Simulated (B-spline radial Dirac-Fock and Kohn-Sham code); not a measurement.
The computed values come from a B-spline atomic structure program: Dirac-Fock ΔSCF + Breit + QED. Free neutral atoms.

Problem. Order these X-ray lines by photon energy, lowest first.
A. Er Mζ1
B. Hg Mα2
C. Yb Mγ
D. Se Lβ1
E. Sr Lβ3
F. U Mζ2

Solution. A (1083.2 eV), D (1421.4 eV), C (1763.8 eV), E (1950.1 eV), B (2194.1 eV), F (2447.5 eV).
